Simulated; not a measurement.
One composition, many first guesses: FH5O2Si2, drawn as O[SiH2][Si@H](O)F. Multiplicity 1 throughout.

Start A:

```xyz
10

O     -0.0382     0.3884     2.0744
Si     0.9440    -0.0313     0.7312
Si    -0.3487    -0.4051    -1.0524
O     -1.9954    -0.1722    -0.6284
F     -0.1215    -1.9876    -1.5893
H      0.2668     1.2941     2.3339
H      1.7128    -1.2457     1.0420
H      1.8694     1.0727     0.4370
H      0.0187     0.5328    -2.1234
H     -2.3078     0.5540    -1.2249
```
Charge 0, spin multiplicity 1.

The numbers are results of PBE0/def2-TZVP, restricted, not measurements.

|  | start | first stationary point | final structure | point group; torsions O1-Si2-Si3-F5, H6-O1-Si2-Si3, Si2-Si3-O4-H10 (°) | ΔE (kcal/mol) |
|---|---|---|---|---|---|
| A | torsions set: O1-Si2-Si3-F5 = -120 deg, H6-O1-Si2-Si3 = -120 deg, Si2-Si3-O4-H10 = 120 deg | minimum | same bonds | C1; -94, -25, 173 | 0.3 |
| B | torsions set: O1-Si2-Si3-F5 = -60 deg, H6-O1-Si2-Si3 = 0 deg, Si2-Si3-O4-H10 = -120 deg | minimum | same bonds | C1; -94, -25, 173 | 0.3 |
| C | torsions set: O1-Si2-Si3-F5 = 60 deg, H6-O1-Si2-Si3 = 0 deg, Si2-Si3-O4-H10 = -120 deg | minimum | same bonds | C1; 47, -55, 167 | 0.6 |
| D | torsions set: O1-Si2-Si3-F5 = 180 deg, H6-O1-Si2-Si3 = -60 deg, Si2-Si3-O4-H10 = 0 deg | minimum | same bonds | C1; -180, -62, -44 | 1.2 |
| E | torsions set: O1-Si2-Si3-F5 = -60 deg, H6-O1-Si2-Si3 = 180 deg, Si2-Si3-O4-H10 = 0 deg | minimum | same bonds | C1; -100, 178, -26 | 0.0 |
| F | force-field geometry of the drawing | minimum | same bonds | C1; 44, 56, -49 | 1.5 |

ΔE is the electronic energy of the final structure above the lowest one found. Bonds are judged by distance (1.2 times the sum of covalent radii, 1.32 for bridging hydrogen, 1.5 where pieces are held stiffly; atoms across a flat four-ring of two O, N, S or halogen bridges, and doubly bridged s-block atoms, are not joined). These are local relaxations, not a global search.
